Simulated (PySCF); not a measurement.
# Md(2+) (mendelevium, charge +2) across methods

[Rn] 5f12 7s1, one real determinant (an excited configuration). Calculation: PySCF 2.14, in cc-pVDZ-X2C (9s8p6d4f1g, 100 functions); the spin-free X2C one-electron Hamiltonian (Gaussian nucleus).

| method | E (hartree) | mean ε 5f α (eV) | mean ε 5f β (eV) | mean ε 7s α (eV) | Σ⟨r²⟩ (bohr²) | ⟨S²⟩ |
| --- | --- | --- | --- | --- | --- | --- |
| PBE | -35646.28 | -27.464 | -26.241 | -18.045 | 59.82 | 3.750 |
| LDA | -35625.56 | -27.700 | -26.449 | -18.387 | 59.81 | 3.750 |
| r2SCAN | -35644.60 | -27.814 | -26.496 | -18.110 | 59.76 | 3.751 |
| UHF | -35634.57483 | -36.538 | -34.619 | -19.950 | 59.96 | 3.751 |

Estimate the same row for PBE0.

E (hartree) = -35644.95; mean ε 5f α (eV) = -30.012; mean ε 5f β (eV) = -28.639; mean ε 7s α (eV) = -18.637; Σ⟨r²⟩ (bohr²) = 59.74; ⟨S²⟩ = 3.750.

⟨L²⟩ = 24.05 against 30 for a pure H term, so this real determinant mixes terms. Spin-orbit coupling, absent here, splits the open shell strongly.
